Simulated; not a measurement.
Effect of the nuclear size on neutral flerovium, [Rn] 5f14 6d10 7s2 7p2. Method: Dirac Kohn-Sham, relativistic LDA (MacDonald-Vosko exchange, VWN5 correlation), spin-unpolarised, spherical densities, finite nucleus; open shells fill j = l - 1/2 first; Fermi nuclear charge, rms radius 6.1 fm; computed with a radial shooting solver on a logarithmic mesh with Libxc functionals. The rms radius is varied about that value; shifts are against it.

rms radius (fm)	total energy shift (eV)	density at nucleus (e/bohr^3)	1s1/2 shift (meV)	2s1/2 shift (meV)	5p1/2 shift (meV)	6s1/2 shift (meV)	6p1/2 shift (meV)	7s1/2 shift (meV)	7p1/2 shift (meV)
5.4932	-613	4.537e+07	-214000	-46700	-183	-244	-33.3	-28.2	0.825
5.7618	-343	4.331e+07	-120000	-26200	-103	-137	-18.7	-15.8	0.461
6.1036	0	4.095e+07	0.000	0.000	0.000	0.000	0.000	0.000	0.000
6.3477	246	3.942e+07	85900	18700	73.7	97.9	13.4	11.3	-0.328
7.5929	1500	3.311e+07	526000	114000	453	597	82.6	68.7	-1.99

Slopes of the eigenvalues against <r^2> in GHz/fm^2, as finite differences over the two radii next to the reference (eigenvalue slopes, not the field-shift constants of lines): 1s1/2 7020000, 2s1/2 1530000, 5p1/2 6010, 6s1/2 8000, 6p1/2 1090, 7s1/2 922, 7p1/2 -26.9.

Cost: 5 timed runs behind this took 0.22 to 0.23 s of wall time each (median 0.22 s), on one thread (processor not recorded).
